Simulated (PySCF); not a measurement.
**How exact exchange moves a shielding**

Molecule: SMILES F/C=C\[SiH2]O[SiH3], C2H7FOSi2.

Bonds (- single, = double, # triple, : aromatic): F1-C2 1.332 Å, C2=C3 1.330 Å, C3-Si4 1.867 Å, Si4-O5 1.660 Å, O5-Si6 1.656 Å. C2 carries H7; C3 carries H8; Si4 carries H9, H10; Si6 carries H11, H12, H13. Stereochemistry as in F/C=C\[SiH2]O[SiH3].

GIAO shieldings (ppm, equivalent atoms averaged) in PySCF on the PBE0-D3(BJ)/def2-SVP geometry, basis pcSseg-1, gas phase, non-relativistic:

| functional | exact exchange (%) | σ(F1) | σ(Si4) | σ(Si6) |
| --- | --- | --- | --- | --- |
| BLYP | 0 | 229.0 | 359.5 | 369.8 |
| BP86 | 0 | 229.2 | 363.5 | 372.3 |
| PBE | 0 | 225.8 | 363.9 | 373.4 |
| B3LYP | 20 | 252.4 | 372.6 | 382.1 |
| PBE0 | 25 | 254.6 | 380.8 | 389.4 |
| BHandHLYP | 50 | 281.6 | 392.9 | 401.8 |
| HF | 100 | 317.6 | 429.6 | 438.1 |

**Question.** Fit each shielding as a line in the percentage of exact exchange.

**Answer.** σ(F1) = 230.3 + 0.91 x (rms 3.5 ppm); σ(Si4) = 361.8 + 0.67 x (rms 2.1 ppm); σ(Si6) = 371.3 + 0.66 x (rms 1.8 ppm). The functionals also differ in their semilocal parts, which the line can't hold; Hartree–Fock has no correlation at all.

**Question.** What does the line predict for mPW1PW91 (25 %), and what does the run give?

**Answer.** σ(F1): 253.1 predicted, 256.0 computed; σ(Si4): 378.6 predicted, 380.0 computed; σ(Si6): 387.8 predicted, 388.1 computed ppm.

Run times: 8 timed runs behind this (inputs of 13 atoms) needed 6.7 to 21 s of wall time each (median 14 s), on one thread of Arm Neoverse V1. Among them: HF/pcSseg-1 NMR shielding, 6.7 s; PBE0/pcSseg-1 NMR shielding, 14 s; BP86/pcSseg-1 NMR shielding, 21 s; PBE/pcSseg-1 NMR shielding, 21 s. This isn't a like-for-like benchmark. The hosts were shared with other jobs, which can slow a run.
